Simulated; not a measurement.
Four-centre ligand exchange

Start structure (Si2H8Se, singlet), relaxed at PBE0-D4/def2-TZVP:

Si1  (-0.147, -0.917, -1.178)
H2  (0.976, -0.118, -1.736)
H3  (-0.088, -2.275, -1.788)
H4  (-1.430, -0.286, -1.587)
Si5  (0.015, -1.074, 1.158)
H6  (0.137, 2.759, -1.069)
Se7  (-0.467, 2.563, 0.254)
H8  (-1.227, -0.587, 1.814)
H9  (0.224, -2.493, 1.559)
H10  (1.167, -0.283, 1.666)
H11  (0.838, 2.712, 0.907)
(Å)

The step: Si₂H₆ ([SiH3][SiH3]) + H₂Se → Si₂H₆Se ([SiH3][SiH2][SeH]) + H₂; bonds formed: Si1–Se7, H2–H6; bonds broken: Si1–H2, H6–Se7. Basis: def2-TZVPP and def2-QZVPP; cores frozen in the correlated methods. Filled d shells of the heavier atoms are correlated. The def2 sets are not built for correlating such inner shells, so the correlated values are less sure here. Extrapolation: Hartree–Fock as exp(−7.88 √X), correlation as X^−2.97. Energies below are by CCSD(T) at an estimated basis limit (MP2 extrapolated from triple and quadruple zeta, plus CCSD(T) − MP2 in triple zeta).

(1) What are the electronic barrier and the energy of the step, from the start structure to the end structure? (To be estimated.)

T1 diagnostic: at most 0.014.

## Answers

(1) The calculation gives: Barrier 46.88 kcal/mol; step energy -9.12 kcal/mol (downhill); reverse barrier, their difference, 56.00 kcal/mol. Barrier and step energy count from the start structure, the reverse barrier from the end structure.

The saddle point: One imaginary mode of 1044i cm⁻¹.
```
   pair  start (Å)  saddle (Å)  end (Å)
Si1–Se7       3.78        2.72     2.29
  H2–H6       3.07        0.91     0.75
 Si1–H2       1.49        1.73     4.21
 H6–Se7       1.47        1.94     3.24
```

Zero-point energy (harmonic, PBE0-D4): ZPE is 39.99 kcal/mol at the start and 39.56 kcal/mol at the saddle, so the barrier goes from 46.88 to 46.44 kcal/mol.

Labels in which every atom is bracketed show which atoms are joined, not bond orders.

For scale, one of the runs: CCSD(T)/def2-TZVPP, 244 basis functions, launched by `dft run in.yaml --threads 4 --pin off --events-out ev --progress --plain --max-ram 9574MiB`. Hardware: 4 CPU threads of an Intel Xeon Platinum 8175M, shared host. Wall time 65 s; peak host memory 4.5 GiB.
